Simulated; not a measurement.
A set of 12 reactions (ligand exchange), with CCSD(T)/CBS values in kJ/mol:

```
                                                                      reaction      ΔE
                          `B[SiH](F)OC` + `OB(S)Cl` → `BSB(O)Cl` + `CO[SiH2]F`  -106.2
                       `BN(C)[SiH2][SiH3]` + CH₃NH₂ → `BNC` + `CN[SiH2][SiH3]`    -3.6
                `[SiH3][SiH]1CC1` + `N=C(F)F` → `FC(F)=N[SiH3]` + `C1C[SiH2]1`   -38.3
                              `C[N](C)[Sn][Cl]` + HBr → `[Cl][Sn][Br]` + `CNC`   -85.9
                                       `[SH][GaH2]` + HBr → `[GaH2][Br]` + H₂S   -35.7
                             `F[SiH2]OP` + `O[AsH2]` → `PO[AsH2]` + `O[SiH2]F`    -0.2
`CB([SiH3])Cl` + `[CH3][In]([NH2])[OH]` → `[CH3][In]([NH2])[O][SiH3]` + `CBCl`  -131.7
                            `BC#C` + `[OH][AlH][OH]` → `B[O][AlH][OH]` + `C#C`   -88.2
            `[SiH3][SnH2][SiH3]` + `CC[SeH]` → `CC[Se][SiH3]` + `[SiH3][SnH3]`   -25.9
                      `O[Si](O)(F)[SiH3]` + `OCF` → `FCO[SiH3]` + `O[SiH](O)F`   -92.4
                     `[SiH3]NB[SeH]` + `OB(S)Cl` → `[SiH3]OB(S)Cl` + `NB[SeH]`   -40.7
                         `B[SiH](F)OC` + `OC[AsH2]` → `B[AsH]CO` + `CO[SiH2]F`   -58.5
```

Program: an electronic-structure code. Geometries: PBE0-D4/def2-TZVP. ΔE: electronic, gas phase. CCSD(T)/CBS is the MP2 limit (def2-TZVPP, def2-QZVPP) plus CCSD(T) − MP2 in def2-TZVPP, frozen cores. This one scheme is used for every species. Functionals use def2-TZVPP. B3LYP here is the variant with VWN-RPA as its local correlation; programs differ in this. def2 core potentials past Kr. For As, Br, Ga, In, Se, Sn outer-core shells are correlated without core-valence functions, which leaves a few kJ/mol of doubt a bond. Scalar relativity is left out up to krypton. Each species was taken in one conformer, which may not be the lowest.

(1) Give the mean, mean absolute and largest difference (level minus CCSD(T)/CBS, kJ/mol) for: PBE-D4, PBE0-D4, ωB97M-V, B2PLYP, PBE0, B3LYP, HF/def2-TZVPP, SCS-MP2/def2-TZVPP, CCSD/def2-TZVPP, HF/def2-QZVPP, MP2/def2-QZVPP, HF/CBS(def2), MP2/CBS(def2), CCSD/CBS(def2). (An estimate is asked.)

The largest T1 diagnostic in the set is 0.017, for `C[N](C)[Sn][Cl]` (customary mark 0.02).

CCSD(T)/CBS is a level of theory with its own doubt, and the functionals carry their triple-zeta basis error, so these figures describe this set and don't rank the functionals.

Answers

(1) The calculation gave: 
```csv
level,mean,mean absolute,largest
PBE-D4,7.9,9.3,28.3
PBE0-D4,4.2,6.8,19.7
ωB97M-V,-1.7,2.5,-8.7
B2PLYP,-2.6,3.1,-6.8
PBE0,3.3,7.6,17.9
B3LYP,-1.7,4.9,-18.3
HF/def2-TZVPP,-12.1,15.6,-41.7
SCS-MP2/def2-TZVPP,-3.9,4.6,-12.9
CCSD/def2-TZVPP,-0.9,2.3,-4.8
HF/def2-QZVPP,-12.7,16.2,-41.5
MP2/def2-QZVPP,-3.6,4.7,-9.7
HF/CBS(def2),-12.8,16.3,-41.4
MP2/CBS(def2),-3.7,4.4,-8.8
CCSD/CBS(def2),-1.5,2.6,-7.7
```

Wall times of runs on species here (2 to 15 atoms): PBE-D4/def2-TZVPP single point (44 runs), 0.2 to 12 s each on 2 to 4 threads, plus one NVIDIA H100 GPU for one of the runs; CCSD(T)/def2-QZVPP single point (5 runs), 5.5 to 23 s each on 2 to 4 threads, plus one NVIDIA H100 GPU for one of the runs; MP2/def2-QZVPP single point (39 runs), 3.4 s to 19 min each on 2 to 4 threads, plus one NVIDIA H100 GPU for one of the runs; PBE0-D4/def2-TZVP vibrational analysis (41 runs), 2.9 s to 7.9 min each on 2 to 4 threads, plus one NVIDIA H100 GPU for one of the runs. They ran on various AMD EPYC, Arm Neoverse and Intel Xeon processors (where recorded). Some hosts and some GPUs were shared, so the times are rough. The program was a development build.
